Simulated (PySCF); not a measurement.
**Distorted geometries of [Gd(MeCN)]3+**

[Gd(MeCN)]3+ (singlet in the valence; each metal's 4f electrons, 7 of them, lie in its core potential, out of spins and levels). PySCF 2.14.0, RKS TPSS, Gd lcecp-1-SVP with ECP53, N def2-SVP, C def2-SVP, H def2-SVP; non-relativistic Hamiltonian with scalar-relativistic core potentials where named; density fitting; no spin-orbit coupling. Relaxed geometry:

```xyz
7

Gd    0.0000    0.0000   -0.4879
N     0.0000    0.0000    1.6769
C    -0.0001    0.0000    2.8768
C    -0.0001    0.0000    4.2849
H    -1.0535    0.0000    4.6684
H     0.5266   -0.9123    4.6684
H     0.5266    0.9123    4.6684
```

Order these distorted geometries by energy above the relaxed one, lowest first.
A.
```xyz
7

Gd   -0.0317    0.0207   -0.4656
N    -0.0569    0.0088    1.7026
C    -0.0738   -0.0386    2.8494
C     0.0666   -0.0543    4.1396
H    -0.9805    0.0954    4.7546
H     0.4275   -0.8886    4.6819
H     0.6485    0.8566    4.6934
```
B.
```xyz
7

Gd    0.0019    0.0177   -0.5005
N     0.0361   -0.0113    1.6889
C    -0.0435   -0.0151    2.8149
C     0.0134    0.0147    4.3280
H    -1.0024   -0.0164    4.6697
H     0.4689   -0.9182    4.6512
H     0.5253    0.9286    4.7037
```
C.
```xyz
7

Gd    0.0580    0.0585   -0.5923
N    -0.0442   -0.1747    1.7687
C    -0.0696   -0.1359    2.8429
C     0.0308   -0.0125    4.3877
H    -1.1021    0.0434    4.5179
H     0.3866   -0.7230    4.6726
H     0.7401    0.9441    4.7584
```

B (0.51 eV), A (0.92 eV), C (3.84 eV).

Which forces (eV/Å) act in the one that lies 3.84 eV up?


```
Gd   -0.10  -0.30   1.76
N     0.02  -0.25 -19.03
C     1.43   1.11  19.32
C    -8.01  17.49  -8.78
H     0.96   0.30   1.16
H     7.78 -16.44   6.68
H    -2.08  -1.91  -1.11
```
Forces carry noise of the integration grid, about 0.01 to 0.03 eV/Å.

No frequency check is given that shows the relaxed geometry to be a minimum. An lcecp potential fixes the number of 4f electrons, so in runs with it no electron can move into or out of that shell.

Time and hardware: 4 timed runs behind this (inputs of 7 atoms) took 5 to 29 s of wall time each, on 2 threads of Arm Neoverse V2. The hosts were shared with other jobs, which can slow a run.
